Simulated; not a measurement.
Start from `BN([SiH3])[SiH2]F` and change one atom or group to get `BN([SiH3])[SiH2]C`.

PBE0-D4/def2-TZVP geometries, multiplicity 1. Each molecule was computed in one conformer, which needn't be the lowest.

```tsv
property	`BN([SiH3])[SiH2]F`
size of the dipole moment (PBE/def2-TZVPP) / D	1.10
HOMO–LUMO gap (PBE0/def2-TZVPP) / eV	8.01
LUMO energy (PBE0/def2-TZVPP) / eV	-0.90
HOMO–LUMO gap (PBE/def2-TZVPP) / eV	5.73
HOMO energy (PBE/def2-TZVPP) / eV	-7.60
LUMO energy (ωB97M-V/def2-TZVPP) / eV	0.96
```

Task: Give the same properties after the change, and the shifts. (Estimate.)

Result: the program gave:
```csv
property,`BN([SiH3])[SiH2]C`,shift
size of the dipole moment (PBE/def2-TZVPP) / D,1.23,0.13
HOMO–LUMO gap (PBE0/def2-TZVPP) / eV,7.72,-0.29
LUMO energy (PBE0/def2-TZVPP) / eV,-0.54,0.36
HOMO–LUMO gap (PBE/def2-TZVPP) / eV,5.54,-0.19
HOMO energy (PBE/def2-TZVPP) / eV,-7.05,0.55
LUMO energy (ωB97M-V/def2-TZVPP) / eV,1.28,0.32
```

With PBE0 the HOMO rises by 0.64 eV and the LUMO rises by 0.36 eV, so the gap narrows by about 0.28 eV. PBE moves the HOMO by 0.55 eV and ωB97M-V by 0.67 eV. Dipoles are sizes alone; their direction can turn.

Positive LUMOs are unbound, so they and the gaps depend on the basis.

Wall times of runs on species here (12 to 15 atoms): PBE0-D4/def2-TZVPP single point (2 runs), 2.9 to 3 s each on 2 to 4 threads, plus one NVIDIA H100 GPU for one of the runs; PBE0-D4/def2-TZVP vibrational analysis, 90 s on one NVIDIA H100 GPU, with 2 threads. They ran on AMD EPYC 7R13 or Intel Xeon Platinum 8375C. The hosts and some GPUs were shared, and the program was a development build.
